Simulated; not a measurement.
**Nudged elastic band run: AlF$_{3}$H$_{4}$HfO$_{2}$**

Input file:

```yaml
crystal:
  periodic: [false, false, false]
  atoms:
    - { symbol: Hf, position_ang: [0.029819, -0.257582, 0.414424] }
    - { symbol: O, position_ang: [0.314349, 0.795126, 1.999509] }
    - { symbol: H, position_ang: [0.436926, 1.389867, 2.74992] }
    - { symbol: F, position_ang: [1.314935, 0.497025, -0.798782] }
    - { symbol: F, position_ang: [-1.781054, 0.196277, -0.041378] }
    - { symbol: F, position_ang: [-0.099556, -2.058078, -0.816643] }
    - { symbol: O, position_ang: [0.477018, -2.049331, 1.515128] }
    - { symbol: Al, position_ang: [0.310254, -3.470001, 0.281329] }
    - { symbol: H, position_ang: [1.740098, -4.069458, -0.092075] }
    - { symbol: H, position_ang: [-0.994138, -4.335879, 0.58515] }
    - { symbol: H, position_ang: [0.712147, -2.079266, 2.457518] }
basis:
  gaussian: { orbitals: def2-SVP }
hamiltonian:
  xc: pbe
  dispersion: d4
neb:
  order_check: false
  images: 7
  f_tol: 0.05
  max_iterations: 60
  final_atoms:
    - { symbol: Hf, position_ang: [0.13750754, -0.39490885, -0.0891398] }
    - { symbol: O, position_ang: [0.43450809, 0.12513661, 2.22370262] }
    - { symbol: H, position_ang: [-0.32632452, 0.65250972, 2.54056199] }
    - { symbol: F, position_ang: [1.80423439, 0.53536284, -0.3770716] }
    - { symbol: F, position_ang: [-1.43488776, 0.65728834, 0.38684898] }
    - { symbol: F, position_ang: [-0.36651727, -0.91067436, -1.87847814] }
    - { symbol: O, position_ang: [0.30510304, -2.18086376, 0.73451556] }
    - { symbol: Al, position_ang: [0.45850308, -3.90467625, 0.67652949] }
    - { symbol: H, position_ang: [1.15017675, -4.57346789, -0.59456367] }
    - { symbol: H, position_ang: [-0.07827505, -4.71056412, 1.94631071] }
    - { symbol: H, position_ang: [0.3767697, -0.73644229, 2.68488386] }
  initial_path:
    images:
      - { positions_ang: [[0.029819, -0.257582, 0.414424], [0.314349, 0.795126, 1.999509], [0.436926, 1.389867, 2.74992], [1.314935, 0.497025, -0.798782], [-1.781054, 0.196277, -0.041378], [-0.099556, -2.058078, -0.816643], [0.477018, -2.049331, 1.515128], [0.310254, -3.470001, 0.281329], [1.740098, -4.069458, -0.092075], [-0.994138, -4.335879, 0.58515], [0.712147, -2.079266, 2.457518]] }
      - { positions_ang: [[-0.01349357, -0.19745546, 0.31710307], [0.25702843, 0.59481451, 2.10820769], [0.13457906, 0.95907458, 2.77637514], [1.39882015, 0.39223374, -0.80101169], [-1.64025686, 0.53332994, -0.16661388], [-0.33660943, -1.96416625, -0.74842715], [0.67170254, -1.99315163, 1.29917479], [0.41924599, -3.48448448, 0.39530218], [1.63089838, -4.19246369, -0.14153079], [-0.8099703, -4.24870967, 0.89876407], [0.74885361, -1.84032159, 2.31675656]] }
      - { positions_ang: [[-0.05680613, -0.13732892, 0.21978215], [0.19970786, 0.39450301, 2.21690638], [-0.16776789, 0.52828216, 2.80283028], [1.48270531, 0.28744248, -0.80324137], [-1.49945972, 0.87038289, -0.29184975], [-0.57366287, -1.8702545, -0.6802113], [0.86638709, -1.93697225, 1.08322158], [0.52823798, -3.49896796, 0.50927536], [1.52169875, -4.31546938, -0.19098658], [-0.62580261, -4.16154034, 1.21237814], [0.78556023, -1.60137718, 2.17599512]] }
      - { positions_ang: [[-0.1001187, -0.07720238, 0.12246122], [0.14238729, 0.19419152, 2.32560508], [-0.47011483, 0.09748974, 2.82928542], [1.56659046, 0.18265122, -0.80547106], [-1.35866257, 1.20743583, -0.41708563], [-0.8107163, -1.77634275, -0.61199546], [1.06107163, -1.88079288, 0.86726838], [0.63722997, -3.51345144, 0.62324854], [1.41249913, -4.43847507, -0.24044237], [-0.44163491, -4.07437101, 1.52599221], [0.82226684, -1.36243278, 2.03523368]] }
      - { positions_ang: [[-0.14343127, -0.01707584, 0.0251403], [0.08506672, -0.00611997, 2.43430377], [-0.77246178, -0.33330268, 2.85574056], [1.65047561, 0.07785995, -0.80770075], [-1.21786543, 1.54448878, -0.54232151], [-1.04776974, -1.68243101, -0.54377961], [1.25575617, -1.8246135, 0.65131517], [0.74622196, -3.52793492, 0.73722172], [1.30329951, -4.56148076, -0.28989817], [-0.25746722, -3.98720168, 1.83960628], [0.85897346, -1.12348837, 1.89447224]] }
      - { positions_ang: [[-0.07319657, -0.11153409, -0.00342973], [0.17242707, 0.02669417, 2.38165348], [-0.66092746, -0.08684958, 2.77694591], [1.68891531, 0.19223567, -0.70004346], [-1.27212101, 1.32268867, -0.31002889], [-0.87745662, -1.48949184, -0.87745424], [1.01809289, -1.91367606, 0.67211527], [0.67429224, -3.62212025, 0.72204866], [1.26501882, -4.56447754, -0.36606454], [-0.21266918, -4.16804229, 1.86628239], [0.73842252, -1.02672685, 2.09207515]] }
      - { positions_ang: [[-0.00296186, -0.20599235, -0.03199975], [0.25978741, 0.05950832, 2.32900319], [-0.54939315, 0.15960352, 2.69815127], [1.727355, 0.3066114, -0.59238617], [-1.32637659, 1.10088856, -0.07773627], [-0.7071435, -1.29655268, -1.21112888], [0.7804296, -2.00273863, 0.69291536], [0.60236252, -3.71630559, 0.7068756], [1.22673813, -4.56747432, -0.44223092], [-0.16787113, -4.3488829, 1.8929585], [0.61787158, -0.92996533, 2.28967805]] }
      - { positions_ang: [[0.06727284, -0.3004506, -0.06056977], [0.34714775, 0.09232247, 2.2763529], [-0.43785884, 0.40605662, 2.61935663], [1.7657947, 0.42098712, -0.48472888], [-1.38063218, 0.87908845, 0.15455636], [-0.53683039, -1.10361352, -1.54480351], [0.54276632, -2.09180119, 0.71371546], [0.5304328, -3.81049092, 0.69170254], [1.18845744, -4.5704711, -0.51839729], [-0.12307309, -4.52972351, 1.91963461], [0.49732064, -0.83320381, 2.48728096]] }
      - { positions_ang: [[0.13750754, -0.39490885, -0.0891398], [0.43450809, 0.12513661, 2.22370262], [-0.32632452, 0.65250972, 2.54056199], [1.80423439, 0.53536284, -0.3770716], [-1.43488776, 0.65728834, 0.38684898], [-0.36651727, -0.91067436, -1.87847814], [0.30510304, -2.18086376, 0.73451556], [0.45850308, -3.90467625, 0.67652949], [1.15017675, -4.57346789, -0.59456367], [-0.07827505, -4.71056412, 1.94631071], [0.3767697, -0.73644229, 2.68488386]] }
```

Command:

```bash
$ dft run input.yaml --threads 4 --pin off --max-ram 5120MiB --backend cpu --events-out ev --progress --plain --runs-dir out
```

Output, in part (warnings, iteration lines, the closing report on the highest movable image, with atoms numbered from 0):

```
NEB end point (image 0): max|allowed force component| = 2.130e-2 eV/Å (the criterion of neb.relax_end_points is 1.000e-2)
NEB end point (image 8): max|allowed force component| = 2.593e-2 eV/Å (the criterion of neb.relax_end_points is 1.000e-2)
NEB iter   1: max|band force component| = 3.255e1 eV/Å  barrier→ = 5.5410 eV  barrier← = 4.6180 eV  Δτ_max = 0.2000 Å  (286 SCF iters)
NEB iter   2: max|band force component| = 2.928e0 eV/Å  barrier→ = 2.1778 eV  barrier← = 1.2548 eV  Δτ_max = 0.2000 Å  (268 SCF iters)
NEB iter   3: max|band force component| = 2.637e0 eV/Å  barrier→ = 1.8274 eV  barrier← = 0.9044 eV  Δτ_max = 0.1001 Å  (262 SCF iters)
NEB iter   4: max|band force component| = 1.443e0 eV/Å  barrier→ = 1.4355 eV  barrier← = 0.5125 eV  Δτ_max = 0.1009 Å  (244 SCF iters)
NEB iter   5: max|band force component| = 9.003e-1 eV/Å  barrier→ = 1.3676 eV  barrier← = 0.4446 eV  Δτ_max = 0.1008 Å  (242 SCF iters)
NEB iter   6: max|band force component| = 6.212e-1 eV/Å  barrier→ = 1.3109 eV  barrier← = 0.3878 eV  Δτ_max = 0.1010 Å  (226 SCF iters)
NEB iter   7: max|band force component| = 5.355e-1 eV/Å  barrier→ = 1.2392 eV  barrier← = 0.3162 eV  Δτ_max = 0.0502 Å  (242 SCF iters)
NEB iter   8: max|band force component| = 4.818e-1 eV/Å  barrier→ = 1.1905 eV  barrier← = 0.2674 eV  CI = image 5  Δτ_max = 0.0501 Å  (217 SCF iters)
NEB iter   9: max|band force component| = 3.406e-1 eV/Å  barrier→ = 1.1495 eV  barrier← = 0.2265 eV  CI = image 5  Δτ_max = 0.1009 Å  (216 SCF iters)
NEB iter  10: max|band force component| = 3.849e-1 eV/Å  barrier→ = 1.0771 eV  barrier← = 0.1541 eV  CI = image 5  Δτ_max = 0.2000 Å  (220 SCF iters)
NEB iter  11: max|band force component| = 9.411e-1 eV/Å  barrier→ = 0.9917 eV  barrier← = 0.0687 eV  CI = image 6  Δτ_max = 0.1008 Å  (239 SCF iters)
NEB iter  12: max|band force component| = 3.684e-1 eV/Å  barrier→ = 0.9733 eV  barrier← = 0.0503 eV  CI = image 6  Δτ_max = 0.2000 Å  (232 SCF iters)
NEB iter  13: max|band force component| = 5.073e-1 eV/Å  barrier→ = 0.9543 eV  barrier← = 0.0312 eV  CI = image 6  Δτ_max = 0.1013 Å  (243 SCF iters)
NEB iter  14: max|band force component| = 7.666e-1 eV/Å  barrier→ = 0.9834 eV  barrier← = 0.0603 eV  CI = image 4  Δτ_max = 0.0994 Å  (240 SCF iters)
NEB iter  15: max|band force component| = 4.621e-1 eV/Å  barrier→ = 0.9718 eV  barrier← = 0.0488 eV  CI = image 4  Δτ_max = 0.1999 Å  (218 SCF iters)
NEB iter  16: max|band force component| = 8.541e-1 eV/Å  barrier→ = 0.9475 eV  barrier← = 0.0245 eV  CI = image 6  Δτ_max = 0.1002 Å  (240 SCF iters)
NEB iter  17: max|band force component| = 1.043e0 eV/Å  barrier→ = 0.9528 eV  barrier← = 0.0298 eV  CI = image 6  Δτ_max = 0.1005 Å  (235 SCF iters)
NEB iter  18: max|band force component| = 1.537e0 eV/Å  barrier→ = 0.9525 eV  barrier← = 0.0295 eV  CI = image 6  Δτ_max = 0.0500 Å  (229 SCF iters)
NEB iter  19: max|band force component| = 1.407e0 eV/Å  barrier→ = 0.9516 eV  barrier← = 0.0285 eV  CI = image 6  Δτ_max = 0.0996 Å  (227 SCF iters)
NEB iter  20: max|band force component| = 9.265e-1 eV/Å  barrier→ = 0.9511 eV  barrier← = 0.0281 eV  CI = image 6  Δτ_max = 0.1846 Å  (233 SCF iters)
NEB iter  21: max|band force component| = 3.362e-1 eV/Å  barrier→ = 0.9507 eV  barrier← = 0.0277 eV  CI = image 6  Δτ_max = 0.0714 Å  (242 SCF iters)
NEB iter  22: max|band force component| = 2.029e-1 eV/Å  barrier→ = 0.9505 eV  barrier← = 0.0275 eV  CI = image 6  Δτ_max = 0.0479 Å  (221 SCF iters)
NEB iter  23: max|band force component| = 1.696e-1 eV/Å  barrier→ = 0.9503 eV  barrier← = 0.0273 eV  CI = image 6  Δτ_max = 0.0265 Å  (223 SCF iters)
NEB iter  24: max|band force component| = 1.229e-1 eV/Å  barrier→ = 0.9502 eV  barrier← = 0.0272 eV  CI = image 6  Δτ_max = 0.1074 Å  (227 SCF iters)
NEB iter  25: max|band force component| = 2.082e-1 eV/Å  barrier→ = 0.9501 eV  barrier← = 0.0271 eV  CI = image 6  Δτ_max = 0.0226 Å  (225 SCF iters)
NEB iter  26: max|band force component| = 5.920e-2 eV/Å  barrier→ = 0.9501 eV  barrier← = 0.0270 eV  CI = image 6  Δτ_max = 0.0539 Å  (226 SCF iters)
NEB iter  27: max|band force component| = 3.804e-2 eV/Å  barrier→ = 0.9500 eV  barrier← = 0.0270 eV  CI = image 6  Δτ_max = 0.0000 Å  (452 SCF iters)
Total energy: -20197.38496211 eV, -742.2402070784 hartree
Atom 0 at     0.050445    -0.525856     0.021794 Å, force    -0.001472    -0.000271     0.001217 eV/Å
Atom 1 at     0.590882     0.339908     2.151848 Å, force    -0.000901    -0.000064     0.000719 eV/Å
Atom 2 at    -0.147636     0.819686     2.575492 Å, force     0.000395     0.000291    -0.001214 eV/Å
Atom 3 at     1.528375     0.480694    -0.710052 Å, force     0.000292     0.000732     0.000016 eV/Å
Atom 4 at    -1.570487     0.445612     0.495787 Å, force    -0.000377    -0.000868    -0.000480 eV/Å
Atom 5 at    -0.577738    -1.592043    -1.477342 Å, force     0.000341     0.000503     0.000119 eV/Å
Atom 6 at     0.523429    -2.121160     1.080179 Å, force     0.000638    -0.002248    -0.002721 eV/Å
Atom 7 at     0.451187    -3.793221     0.589422 Å, force     0.001523     0.002835     0.001316 eV/Å
Atom 8 at     1.674561    -4.374249    -0.250618 Å, force    -0.000386    -0.001183     0.000114 eV/Å
Atom 9 at    -0.795959    -4.646809     1.098407 Å, force    -0.001079     0.000726     0.000006 eV/Å
Atom 10 at     0.733739    -0.473861     2.679181 Å, force     0.001026    -0.000453     0.000906 eV/Å
Dipole moment:     0.032553     0.020150     0.938785 e Å
```

The run converged. The profile has 2 maxima (images 3, 6) with wells between them (image 4): this band takes more than one step, which may be the mechanism or a detour left from its start path. A vibrational analysis at the climbing image gives one clearly imaginary mode, 62i cm⁻¹: a first-order saddle point. The orbitals stay closed-shell, which can raise the energy where a bond breaks towards radicals; this wasn't checked here.

Final band (atoms are numbered from 1 in the order of the input):

```json
{"image": "0", "path coordinate (Å)": "0.00", "energy (kJ/mol)": "0.0", "F6–Al8 (Å)": "1.83", "O7–H11 (Å)": "0.97", "O2–H11 (Å)": "2.94"}
{"image": "1", "path coordinate (Å)": "0.67", "energy (kJ/mol)": "1.7", "F6–Al8 (Å)": "1.84", "O7–H11 (Å)": "0.97", "O2–H11 (Å)": "2.81"}
{"image": "2", "path coordinate (Å)": "1.34", "energy (kJ/mol)": "22.0", "F6–Al8 (Å)": "1.87", "O7–H11 (Å)": "0.98", "O2–H11 (Å)": "2.13"}
{"image": "3", "path coordinate (Å)": "2.00", "energy (kJ/mol)": "82.9", "F6–Al8 (Å)": "1.93", "O7–H11 (Å)": "1.17", "O2–H11 (Å)": "1.35"}
{"image": "4", "path coordinate (Å)": "2.67", "energy (kJ/mol)": "72.4", "F6–Al8 (Å)": "1.99", "O7–H11 (Å)": "1.88", "O2–H11 (Å)": "1.00"}
{"image": "5", "path coordinate (Å)": "3.34", "energy (kJ/mol)": "84.7", "F6–Al8 (Å)": "2.46", "O7–H11 (Å)": "2.17", "O2–H11 (Å)": "0.98"}
{"image": "6", "path coordinate (Å)": "4.01", "energy (kJ/mol)": "91.7", "F6–Al8 (Å)": "3.19", "O7–H11 (Å)": "2.31", "O2–H11 (Å)": "0.98"}
{"image": "7", "path coordinate (Å)": "4.94", "energy (kJ/mol)": "89.8", "F6–Al8 (Å)": "3.82", "O7–H11 (Å)": "2.43", "O2–H11 (Å)": "0.98"}
{"image": "8", "path coordinate (Å)": "5.88", "energy (kJ/mol)": "89.1", "F6–Al8 (Å)": "4.02", "O7–H11 (Å)": "2.43", "O2–H11 (Å)": "0.98"}
```

Time of the run: 6.9 min on 4 threads of Arm Neoverse V2, on a shared host, peak memory 0.21 GiB.
